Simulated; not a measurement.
Geometry (Å), basis cc-pVTZ-DK:
```xyz
3

F     -1.06766     0.17829     0.08161
B      0.01285    -0.42598    -0.36383
O      1.19309     0.06566     0.13559
```

Output of a run of the program:

```
WARN dft: RAYON_NUM_THREADS=1 ignored (pool sized by the plan → 1); use --threads N
Functional definition: HF
integrals: 0.13 GiB planned
563 factors; integrals over basis functions are off by at most 1.0e-3 eV
mean field: 0.16 GiB planned
mean field evaluation 1: about -5418.0672 eV, gradient 1.9e1 eV
mean field evaluation 2: about -5418.0713 eV, gradient 1.9e1 eV
mean field evaluation 4: about -5420.2454 eV, gradient 3.6e0 eV
mean field evaluation 8: about -5420.4169 eV, gradient 2.8e-1 eV
mean field evaluation 16: about -5418.0641 eV, gradient 1.9e1 eV
mean field evaluation 32: about -5419.9045 eV, gradient 1.6e-6 eV
mean field evaluation 64: about -5419.9039 eV, gradient 2.0e-1 eV
mean field evaluation 96: about -5417.4617 eV, gradient 8.8e-3 eV
mean field evaluation 128: about -5417.4619 eV, gradient 4.4e-1 eV
mean field -5420.42167411 eV, -199.1968224299 hartree, gradient 1.6e-6 eV, S^2 2.007363; 7 other end points of the search recorded, 0 dependent functions left out
determinant -5420.42167411 eV, -199.1968224299 hartree, with singles and doubles -5434.41597027 eV, -199.7111033281 hartree
determinant -5419.90451248 eV, -199.1778170905 hartree, with singles and doubles -5433.88279577 eV, -199.6915095265 hartree
determinant -5417.46171529 eV, -199.0880459494 hartree, with singles and doubles -5431.56891464 eV, -199.6064759633 hartree
determinant -5420.42167411 eV, -199.1968224299 hartree, with singles and doubles -5434.45717833 eV, -199.7126176961 hartree
determinant -5419.90451248 eV, -199.1778170905 hartree, with singles and doubles -5433.91579078 eV, -199.6927220707 hartree
3 core orbitals not correlated
reference -5420.42167411 eV, -199.1968224299 hartree; 9, 7 occupied and 78, 80 virtual orbitals, 563 factors
second order -13.63365192 eV of doubles, -0.00000000 eV of singles
coupled cluster: 0.41 GiB planned
cycle   1  -14.03550295 eV  change    1.3e-6 eV  update   2.7e-6
perturbative correction -0.45950730 eV, -0.0168865817 hartree
Total energy: -5434.91668436 eV, -199.7295042314 hartree
Relativity: scalar
```

**Question.** Write an input that produces this run.

**Answer.** Several could match; the one computed here: 
Input:
```yaml
crystal:
  periodic: [false, false, false]
  atoms:
    - {symbol: F, position_ang: [-1.06766455, 0.17829164, 0.08160524]}
    - {symbol: B, position_ang: [0.01285037, -0.42597947, -0.36382718]}
    - {symbol: O, position_ang: [1.19309114, 0.06565907, 0.13558608]}
basis:
  gaussian:
    orbitals: cc-pVTZ-DK
magnetization: {spin_polarized: true, initial_magnetization: 2}
correlation: {method: ccsd_t, electrons: outside_noble_gas}
```
